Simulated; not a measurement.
At+, 84 electrons, occupied as [Hg] 6p4. All-electron calculation, Dirac Kohn-Sham, PBE, spin-unpolarised, spherical densities, point nucleus; open shells fill j = l - 1/2 first. Program: a radial shooting solver on a logarithmic mesh with Libxc functionals.

Unscreened Slater integrals over Kohn-Sham orbitals (hartree). Large and small components are both included. Empty in this configuration: 7s1/2.

integral             value
F0(6p3/2,6p3/2)    0.34964
F2(6p3/2,6p3/2)    0.18929
F0(6p3/2,6p1/2)    0.36990
G2(6p3/2,6p1/2)    0.19285
F0(6p3/2,6s1/2)    0.39306
G1(6p3/2,6s1/2)    0.22897
F0(6p3/2,5d5/2)    0.43363
F2(6p3/2,5d5/2)    0.13151
G1(6p3/2,5d5/2)   0.043728
G3(6p3/2,5d5/2)   0.038980
F0(6p3/2,7s1/2)    0.21548
G1(6p3/2,7s1/2)   0.030081
F0(6p1/2,6p1/2)    0.39554
F0(6p1/2,6s1/2)    0.42594
G1(6p1/2,6s1/2)    0.28473
F0(6p1/2,5d5/2)    0.48287
G3(6p1/2,5d5/2)   0.060640
F0(6p1/2,7s1/2)    0.21908
G1(6p1/2,7s1/2)   0.019245
F0(6s1/2,6s1/2)    0.46669
F0(6s1/2,5d5/2)    0.55210
G2(6s1/2,5d5/2)    0.11093
F0(6s1/2,7s1/2)    0.22322
G0(6s1/2,7s1/2)   0.010174
F0(5d5/2,5d5/2)    0.79178
F2(5d5/2,5d5/2)    0.41661
F4(5d5/2,5d5/2)    0.28020
F0(5d5/2,7s1/2)    0.23249
G2(5d5/2,7s1/2)  0.0095254
F0(7s1/2,7s1/2)    0.17812

Cost: the calculation behind this took 0.18 s of wall time on one thread (processor not recorded).
